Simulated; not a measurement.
The numbers below are computed, except where a source is named.
Species: Lr XXXIV. Configuration: [Xe] 4f14 5d2 (the NIST ground configuration). Level of theory: non-relativistic Kohn-Sham, PBE, spin-polarised, spherical densities, point nucleus; open shells are filled with parallel spins first (spin-orbit coupling, left out, can overturn this in heavy ions); relativity is left out, which matters for an element this heavy (a radial shooting solver on a logarithmic mesh with Libxc functionals).

X-ray form factor f0, the Fourier transform of the density (f0(0) = 70):

sin(theta)/lambda (1/angstrom)  f0 (electrons)
0.05                                    69.863
0.1                                     69.453
0.15                                    68.782
0.2                                     67.862
0.25                                    66.715
0.3                                     65.364
0.4                                     62.163
0.5                                     58.496
0.6                                     54.598
0.8                                     46.884
1                                       40.060
1.25                                    33.151
1.5                                     27.706
2                                       19.816

Cost: the calculation behind this needed 0.19 s of wall time on one thread (processor not recorded).
